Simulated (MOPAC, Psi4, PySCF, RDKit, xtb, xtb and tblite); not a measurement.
Two geometries of C4H6S, SMILES C#CCCS, relaxed at GFN2-xTB with one dihedral held; other torsions can differ between them too.

Structure A

```
11

C     -2.5730    -0.0981     0.3307
C     -1.3971    -0.2856     0.4468
C      0.0314    -0.5048     0.5490
C      0.7228    -0.1105    -0.7541
S      2.5380    -0.3337    -0.6501
H     -3.6061     0.0633     0.2497
H      0.4338     0.0921     1.3719
H      0.2200    -1.5603     0.7683
H      0.5708     0.9499    -0.9571
H      0.3530    -0.6894    -1.5982
H      2.5663    -1.5916    -1.0833
```

Structure B

```
11

C     -2.5736    -0.1089     0.3616
C     -1.3939    -0.2761     0.4697
C      0.0387    -0.4695     0.5653
C      0.7158    -0.0754    -0.7436
S      2.5320    -0.3343    -0.5995
H     -3.6101     0.0322     0.2866
H      0.4341     0.1391     1.3837
H      0.2506    -1.5193     0.7876
H      0.5399     0.9764    -0.9719
H      0.3539    -0.6934    -1.5635
H      2.7473    -0.6025    -1.8838
```

Which is lower in energy at the level DF-MP2 (frozen core)/cc-pVTZ // GFN2-xTB (Psi4), and by how much?

A is lower, by 3.23 kJ/mol (dihedral C3–C4–S5–H11: 90° in A, 150° in B).

E(B) − E(A) in kJ/mol at the other levels, on the same two geometries: GFN2-xTB (xtb and tblite) 4.11; MMFF94 // GFN2-xTB (RDKit) 1.77; B3LYP/def2-TZVP // GFN2-xTB (Psi4) 3.07; B3LYP-D3(BJ)/def2-TZVP // GFN2-xTB (Psi4) 3.25; PBE/def2-TZVP // GFN2-xTB (Psi4) 3.32; PBE-D3(BJ)/def2-TZVP // GFN2-xTB (Psi4) 3.45; r2SCAN/def2-TZVP // GFN2-xTB (Psi4) 3.46; HF/cc-pVTZ // GFN2-xTB (Psi4) 2.92; UFF // GFN2-xTB (RDKit) -0.44; AM1, restricted, heats of formation // GFN2-xTB (MOPAC) 2.55; PM6, restricted, heats of formation // GFN2-xTB (MOPAC) 2.42; GFN1-xTB // GFN2-xTB (xtb) 3.71; restricted B3LYP/6-31G*, spherical d // GFN2-xTB (PySCF) 2.60; restricted Hartree-Fock/STO-3G // GFN2-xTB (PySCF) 2.77; restricted B3LYP/6-311+G**, spherical d, density fitting // GFN2-xTB (PySCF) 2.93; restricted BP86/6-31G*, spherical d // GFN2-xTB (PySCF) 2.89.
